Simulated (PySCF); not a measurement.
## [Ra(H2O)4]2+: from a saddle point downhill

PySCF 2.14.0, RKS PBE0, Ra CRENBL with ECP78, O def2-SVP, H def2-SVP; non-relativistic Hamiltonian with scalar-relativistic core potentials where named; density fitting; no spin-orbit coupling. Relaxed within the symmetry of its start, the geometry (D2d) is

```xyz
13

Ra    0.0000    0.0000    0.0000
O     1.5880    1.5899    1.5899
H     1.9487    1.3932    2.4685
H     1.9487    2.4685    1.3932
O    -1.5880   -1.5899    1.5899
H    -1.9487   -1.3932    2.4685
H    -1.9487   -2.4685    1.3932
O     1.5880   -1.5899   -1.5899
H     1.9487   -2.4685   -1.3932
H     1.9487   -1.3932   -2.4685
O    -1.5880    1.5899   -1.5899
H    -1.9487    2.4685   -1.3932
H    -1.9487    1.3932   -2.4685
```

and its lowest harmonic modes are -98, -44, -44, -32, -23, -14 cm⁻¹ (negative: unstable). It was moved along the lowest mode and relaxed again, within the group S4 that the move left.

(1) Where does it end, and how much lower?

(2) How do the contacts change?

(3) Is the end a minimum?

State: singlet.

## Answers

(1) In S4, 0.023 eV lower, after 19 steps:
```xyz
13

Ra    0.0000    0.0000    0.0000
O     1.6755    1.5728    1.5165
H     2.4674    1.3067    2.0088
H     1.6230    2.5276    1.6776
O    -1.6757   -1.5164    1.5727
H    -1.6218   -1.6785    2.5279
H    -2.4684   -2.0080    1.3064
O     1.6755   -1.5728   -1.5165
H     1.6230   -2.5276   -1.6776
H     2.4674   -1.3067   -2.0088
O    -1.6757    1.5164   -1.5727
H    -2.4684    2.0080   -1.3064
H    -1.6218    1.6785   -2.5279
```

(2) 
```json
{"contact": "Ra1–O2 (H2O)", "saddle (Å)": "2.753", "end (Å)": "2.753"}
{"contact": "Ra1–O5 (H2O)", "saddle (Å)": "2.753", "end (Å)": "2.753"}
{"contact": "Ra1–O8 (H2O)", "saddle (Å)": "2.753", "end (Å)": "2.753"}
{"contact": "Ra1–O11 (H2O)", "saddle (Å)": "2.753", "end (Å)": "2.753"}
```


(3) Probably not: 1 of the modes stay unstable (below −25 cm⁻¹), though so soft as to be near the noise; lowest modes -42, -14, -11, 27, 31, 34 cm⁻¹.

Cost: 4 timed runs behind this (inputs of 13 atoms) needed 21 s to 2.3 min of wall time each, on 4 threads of Arm Neoverse V1. The hosts were shared, so the times are rough.
